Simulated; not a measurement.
Consider the formal exchange of groups at a Zn–H bond: `[NH2][ZnH]` + `[F][AlH][F]` → `[NH2][Zn][AlH][F]` + H–F.

Gas-phase electronic energies from the program, PBE0-D4/def2-TZVP geometries. CBS: MP2 limit from def2 TZ/QZ plus the TZ coupled-cluster correction, frozen cores. This one scheme is used for every species. DFT in def2-TZVPP. HSE06 is defined as in plane-wave codes. Scalar relativity is left out up to krypton. One conformer a species, not always the lowest.

`[NH2][ZnH]`:

```xyz
5

N     0.368    0.020   -0.750
Zn   -0.426    0.198    0.874
H    -0.164   -0.324   -1.535
H     1.308   -0.342   -0.814
H    -1.085    0.448    2.224
```

`[F][AlH][F]`:

Z-matrix (Å, degrees):
```
Al
F 1 1.639
F 1 1.639 2 118.0
H 1 1.559 2 121.0 3 180.0
```

`[NH2][Zn][AlH][F]`:

Cartesian coordinates in Å:
```
N 0.533 -1.582 1.406
Zn 0.066 -0.282 0.219
Al -0.487 1.442 -1.437
F 0.220 2.928 -1.218
H 0.048 -2.461 1.490
H 1.063 -1.405 2.245
H -1.443 1.361 -2.704
```

H–F:

```xyz
2

F    -0.180    0.395    0.153
H     0.180   -0.395   -0.153
```

CCSD(T)/CBS gives +151.5 kJ/mol.

Another level gave +139.4 kJ/mol. Which?
A. PBE-QIDH/def2-TZVPP
B. r2SCAN0/def2-TZVPP
C. HSE06-D4/def2-TZVPP
D. MP2/def2-TZVPP

C. HSE06-D4 139.4, r2SCAN0 155.5, MP2/def2-TZVPP 162.9, PBE-QIDH 151.1 kJ/mol.

Largest T1 diagnostic among the species: 0.016.

From BLYP to BHLYP (50 % exact exchange), in def2-TZVPP and without D4, ΔE moves by +6.4 kJ/mol. At CCSD(T), def2-SVP lies +7.6 kJ/mol from the extrapolated value and def2-TZVPP +4.2 kJ/mol.

Wall-clock times of runs on species here (2 to 7 atoms): CCSD(T)/def2-SVP single point (2 runs), 0.15 to 0.97 s each; PBE0-D4/def2-TZVPP single point (4 runs), 0.15 to 5.5 s each; PBE0-D4/def2-TZVP relaxation (4 runs), 0.76 s to 1.7 min each; PBE0-D4/def2-TZVP vibrational analysis (4 runs), 1.2 s to 2.5 min each. They ran on 2 threads of Arm Neoverse V1 (where recorded). Some hosts were shared, so the times are rough. The program was a development build.
